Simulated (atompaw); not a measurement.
# Pseudopotential generation for cerium: PAW (atompaw), PBE, scalar-relativistic.

The input file (atompaw 4.2.0.5):

```
Ce 58
GGA-PBE scalarrelativistic loggrid 2001 logderivrange -5 5 251
6 6 5 4 0 0
6 1 0
5 2 1
4 3 1
0 0 0
c
c
c
c
v
v
c
c
c
v
v
c
c
v
v
3
3.00 2.20 2.20 1.90
n
n
y
1.35
n
y
0.3
n
bloechl besselshape
4 -0.5 troulliermartins
PWSCFOUT
UPFDX 0.0125d0 UPFXMIN -7.d0 UPFZMESH 58.d0
END
```

Command:

```bash
atompaw < Ce.input > Ce.log
```

The program printed (summary file):

```
Completed calculations for Ce (AE)

 Exchange-correlation type: GGA, Perdew-Burke-Ernzerhof

 Radial integration grid is logarithmic
 r0 =   1.1590330E-04 h =   6.7223912E-03   n =      2001 rmax =   8.0000000E+01

 Scalar relativistic calculation

 AEatom converged in  36 iterations
   nz     =  58.00
   delta  =       9.979280232230E-15

 All Electron Orbital energies:
  n  l      occupancy      energy
  1  0      2.0000000E+00 -2.9598823E+03
  2  0      2.0000000E+00 -4.7391843E+02
  3  0      2.0000000E+00 -1.0205101E+02
  4  0      2.0000000E+00 -2.0649641E+01
  5  0      2.0000000E+00 -2.9833152E+00
  6  0      2.0000000E+00 -2.7523782E-01
  2  1      6.0000000E+00 -4.2442432E+02
  3  1      6.0000000E+00 -8.6312450E+01
  4  1      6.0000000E+00 -1.5512634E+01
  5  1      6.0000000E+00 -1.7070221E+00
  6  1      0.0000000E+00 -9.9091478E-02
  3  2      1.0000000E+01 -6.3963724E+01
  4  2      1.0000000E+01 -8.1204777E+00
  5  2      1.0000000E+00 -2.2483711E-01
  4  3      1.0000000E+00 -3.9553126E-01

 Total energy
   Total                    :   -17720.91305560096225

 ---
 Completed calculations for Ce (SC)

 Exchange-correlation type: GGA, Perdew-Burke-Ernzerhof

 Radial integration grid is logarithmic
 r0 =   1.1590330E-04 h =   6.7223912E-03   n =      2001 rmax =   8.0000000E+01

 Scalar relativistic calculation

 SCatom converged in   4 iterations
   nz     =  58.00
   delta  =       4.632634729662E-15

 Valence Electron Orbital energies:
  n  l      occupancy      energy
   5  0      2.0000000E+00 -2.9833152E+00
   6  0      2.0000000E+00 -2.7523782E-01
   5  1      6.0000000E+00 -1.7070221E+00
   6  1      0.0000000E+00 -9.9091478E-02
   5  2      1.0000000E+00 -2.2483711E-01
   4  3      1.0000000E+00 -3.9553126E-01

 Total energy
   Total                    :   -17720.91305560363980
   Valence                  :     -481.59813827892123

 PAW parameters:
       lmax =            3
         rc =    3.0085632617919149
        irc =         1513
   rc_shape =    2.2082904993137569
    rc_vloc =    2.2082904993137569
    rc_core =    1.9046870444694284
   Vloc: Norm-conserving Troullier-Martins with l= 4;e=  -5.0000E-01
   Projector type: Bloechl + Gram-Schmidt ortho.
   Bessel compensation charge shape zeroed at   2.2083E+00

 Number of basis functions     8
 No.   n  nodes  l      Energy         Cp coeff         Occ
  1    5    4    0   -0.2983315E+01 -0.7902399E+01  0.2000000E+01
  2    6    5    0   -0.2752378E+00 -0.1030906E+02  0.2000000E+01
  3    5    3    1   -0.1707022E+01 -0.5570191E+01  0.6000000E+01
  4    6    4    1   -0.9909148E-01 -0.7129964E+01  0.0000000E+00
  5    5    2    2   -0.2248371E+00 -0.3681912E+01  0.1000000E+01
  6  999    3    2    0.1350000E+01 -0.5030023E+01  0.0000000E+00
  7    4    0    3   -0.3955313E+00  0.5772244E+01  0.1000000E+01
  8  999    1    3    0.3000000E+00  0.9762283E+01  0.0000000E+00

 Eigenvalues of overlap operator (in the basis of projectors):
    1        4.80163051E-02
    2        9.62310009E-02
    3        2.15827316E-01
    4        1.45190261E+00
    5        3.01079959E+00
    6        3.80444906E+00
    7        4.98049584E+00
    8        2.40405701E+01

 Orbital leakage outside PAW augmentation regions
   orb  is_core?  %out_of_sphere
   1 0    T           0.00
   2 0    T           0.00
   3 0    T           0.00
   4 0    T           0.00
   5 0    F           0.90
   6 0    F          83.22
   2 1    T           0.00
   3 1    T           0.00
   4 1    T           0.00
   5 1    F           3.82
   6 1    F          94.94
   3 2    T           0.00
   4 2    T           0.00
   5 2    F          39.94
   4 3    F           1.65

 Summary of PAW energies
   Total valence energy     :   -481.59813614868267
   Smooth energy            :     39.12950388159314
   One center               :   -520.72764003027578
   Smooth kinetic           :     58.42855852660207
   Vloc energy              :     -7.61404451375272
   Smooth exch-corr         :    -36.65003937346187
   One-center xc            :   -381.73870429291350

  Detected negative values for pseudo core + nhat
    which may cause trouble
  Please try reducing rc_core and or adjusting compensation charge shape
```

The run took about 9 s on one core of a shared server CPU.
